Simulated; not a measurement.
Results of a calculation; reference values are marked as such.
No XLVI, 57 electrons, occupied as [Kr] 4d10 4f11. Code: a radial shooting solver on a logarithmic mesh with Libxc functionals. Model: Dirac Kohn-Sham, PBE, spin-unpolarised, spherical densities, finite nucleus; open shells fill j = l - 1/2 first; Fermi nuclear charge, rms radius 5.9 fm (estimated from 0.836 A^(1/3) + 0.57 fm).

Normalised radial functions P(r) = r R(r) (large component), r in bohr:

```
   r/bohr * 4s1/2, o 4d5/2, + 5s1/2 (the largest magnitude, 2.32, reaches the edge; | marks zero, & curves that meet)
0.0006368                             o + *
0.0007237                             o + *
0.0008225                             o  +*
0.0009349                             o  + *
 0.001063                             o  + *
 0.001198                             o  + *
 0.001362                             o  +  *
 0.001547                             o   + *
 0.001759                             o   + *
 0.001999                             o   +  *
 0.002272                             o   +  *
 0.002582                             o   +  *
 0.002935                             o    +  *
 0.003336                             o    +  *
 0.003791                             o    +  *
 0.004309                             o    +  *
 0.004897                             o    +  *
 0.005521                             o   +  *
 0.006275                             o   +  *
 0.007132                             o   + *
 0.008106                             o  + *
 0.009213                             o + *
  0.01047                             o +*
   0.0119                             |&
  0.01353                            &|o
  0.01537                          *+ |o
  0.01747                        * +  | o
  0.01986                      *  +   | o
  0.02257                    *  +     |  o
  0.02565                  *    +     |   o
  0.02892                  *   +      |    o
  0.03287                  *   +      |     o
  0.03736                   *   +     |      o
  0.04246                     *   +   |        o
  0.04826                         * + |          o
  0.05485                             *+          o
  0.06234                             |   +*        o
  0.07085                             |      +  *    o
  0.08053                             |        +    *o
  0.09153                             |         +   o *
    0.104                             |        +  o   *
   0.1182                             |     +  o  *
   0.1344                             |+  o *
   0.1515                         + & |
   0.1722                  * &        |
   0.1957          *   o +            |
   0.2224    *    o      +            |
   0.2528  *  o             +         |
   0.2873   * o                   +   |
   0.3266      o*                     |   +
   0.3712          o  *               |            +
   0.4218              o   *          |                 +
   0.4794                   o   *     |                    +
   0.5449                       o  *  |                   +
   0.6193                          o *|               +
   0.6983                           o*|          +
   0.7936                            o*     +
    0.902                             &  +
    1.025                             &+
    1.165                             &
    1.324                             &
    1.505                             &
```

4s1/2: eigenvalue -3718.7 eV, 3 radial nodes at r = 0.0127, 0.0544, 0.147 bohr, <r> = 0.264 bohr, 90 % of the charge inside 0.378 bohr. 4d5/2: eigenvalue -2690.1 eV, 1 radial node at r = 0.145 bohr, <r> = 0.296 bohr, 90 % of the charge inside 0.433 bohr. 5s1/2 (empty): eigenvalue -1942.4 eV, 4 radial nodes at r = 0.0126, 0.0534, 0.138, 0.305 bohr, <r> = 0.485 bohr, 90 % of the charge inside 0.675 bohr.

The run behind this took 0.13 s of wall time on one thread (processor not recorded).
